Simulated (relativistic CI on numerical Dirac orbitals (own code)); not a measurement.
Ts96+: q coefficients and field-shift factors

Computed by Dirac-Coulomb-Breit CI, separate exchange-only KLI orbitals for each configuration, derivatives by finite differences, unscaled Slater integrals, QED left out (own radial code, finite nucleus).

CI space (outside the closed core [Ne]): 3s²3p⁶3d³, 3s²3p⁵3d⁴, 3s3p⁶3d⁴, 3p⁶3d⁵, 3s²3p⁶3d²4s, 3s²3p⁶3d²4p, 3s²3p⁶3d²4d, 3s²3p⁵3d³4s. Levels of other configurations are missing.

With x = (α/α₀)² − 1 an excitation energy changes as ω = ω₀ + qx; K = 2q/ω₀ is the relative enhancement. Terms are leading LS components, so labels can repeat. The field-shift factor is F = δν/δ⟨r²⟩ for the transition from the lowest level.

Lowest level 3s²3p⁶3d³ ²D3/2.

| Level | ω₀ (cm⁻¹) | q (cm⁻¹) | K | F (GHz/fm²) |
| --- | --- | --- | --- | --- |
| 3s²3p⁵3d⁴ ²P°3/2 | 4402556 | 635800 | 0.289 | 1690 |
| 3s²3p⁶3d³ ⁴F5/2 | 4879057 | 5.277e+06 | 2.16 | 2050 |
| 3s²3p⁶3d³ ⁴P3/2 | 4966833 | 5.286e+06 | 2.13 | 2060 |
| 3s²3p⁶3d³ ²H9/2 | 4973351 | 5.211e+06 | 2.1 | 2050 |
| 3s²3p⁶3d³ ²G7/2 | 5006953 | 5.237e+06 | 2.09 | 2050 |
| 3s²3p⁶3d³ ⁴P1/2 | 5042155 | 5.276e+06 | 2.09 | 2050 |
| 3s²3p⁶3d³ ²D5/2 | 5426009 | 5.315e+06 | 1.96 | 2090 |
| 3s²3p⁵3d⁴ ⁴D°5/2 | 9182692 | 5.889e+06 | 1.28 | 3730 |
| 3s²3p⁵3d⁴ ⁴P°1/2 | 9291128 | 5.887e+06 | 1.27 | 3720 |
| 3s²3p⁵3d⁴ ⁴F°9/2 | 9297086 | 5.829e+06 | 1.25 | 3730 |
| 3s²3p⁵3d⁴ ²D°3/2 | 9298817 | 5.888e+06 | 1.27 | 3730 |
| 3s²3p⁵3d⁴ ²H°11/2 | 9314267 | 5.782e+06 | 1.24 | 3720 |
| 3s²3p⁵3d⁴ ²F°7/2 | 9314792 | 5.844e+06 | 1.25 | 3730 |
| 3s²3p⁵3d⁴ ²F°7/2 | 9408085 | 5.849e+06 | 1.24 | 3740 |
| 3s²3p⁵3d⁴ ²F°5/2 | 9495358 | 5.866e+06 | 1.24 | 3740 |
| 3s²3p⁵3d⁴ ²G°9/2 | 9587779 | 5.837e+06 | 1.22 | 3750 |
| 3s²3p⁵3d⁴ ⁴D°3/2 | 9592042 | 5.908e+06 | 1.23 | 3760 |
| 3s²3p⁵3d⁴ ⁴D°5/2 | 9614518 | 5.9e+06 | 1.23 | 3760 |
| 3s²3p⁵3d⁴ ²F°7/2 | 9670568 | 5.876e+06 | 1.22 | 3760 |
| 3s²3p⁶3d³ ⁴F7/2 | 9873077 | 1.056e+07 | 2.14 | 4120 |
| 3s²3p⁶3d³ ⁴F9/2 | 9928137 | 1.053e+07 | 2.12 | 4120 |
| 3s²3p⁵3d⁴ ⁴D°1/2 | 9934981 | 5.942e+06 | 1.2 | 3720 |
| 3s²3p⁵3d⁴ ²F°5/2 | 9976429 | 5.896e+06 | 1.18 | 3810 |

At this charge energies of transitions that change n are usually good to better than 1 %, and those within a shell (Δn = 0) to a few per cent.
